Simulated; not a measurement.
Species: Os II. Configuration: [Xe] 4f14 5d6 6s1. All-electron calculation, non-relativistic Kohn-Sham, PBE, spin-unpolarised, spherical densities, point nucleus; relativity is left out, which matters for an element this heavy. Program: a radial shooting solver on a logarithmic mesh with Libxc functionals.

Local quantities along the radius. ELF = 1/(1 + alpha^2) is the electron localisation function; alpha = (tau - tau_W)/tau_unif compares the Pauli kinetic energy density with that of the uniform gas; 4 pi r^2 rho is in e/bohr.

r (bohr),ELF,alpha,4 pi r^2 rho
0.00104,0.999,0.02370,3.650
0.001409,0.999,0.02556,6.338
0.001925,0.999,0.02840,10.94
0.00261,0.999,0.03268,18.11
0.003537,0.998,0.03955,28.90
0.004793,0.997,0.05125,43.89
0.006496,0.995,0.07279,62.38
0.008874,0.986,0.1183,81.69
0.01203,0.954,0.2208,94.87
0.0163,0.816,0.4753,97.15
0.02209,0.489,1.023,91.05
0.02994,0.329,1.429,91.15
0.0409,0.514,0.9716,111.1
0.05543,0.713,0.6351,133.8
0.07513,0.612,0.7964,128.3
0.1018,0.372,1.300,110.6
0.138,0.554,0.8964,121.1
0.1885,0.690,0.6700,116.0
0.2555,0.329,1.428,75.38
0.3463,0.484,1.032,75.04
0.4693,0.724,0.6168,76.04
0.636,0.479,1.042,40.66
0.8619,0.311,1.488,20.28
1.178,0.636,0.7563,14.60
1.596,0.541,0.9215,7.756
2.163,0.260,1.686,3.021
2.931,0.181,2.128,1.099
3.973,0.166,2.238,0.3199
5.427,0.097,3.047,0.04995
7.355,0.020,6.974,0.003179

On this mesh the ELF has minima near r = 0.030, 0.10, 0.30, 0.86 bohr, which separate the shells, and maxima near 0.055 (0.71), 0.19 (0.69), 0.47 (0.72), 1.4 (0.64).

Timing: the run behind this took 0.13 s (wall time) on one thread of Intel Xeon Platinum 8375C. The host was shared with other jobs, which can slow a run.
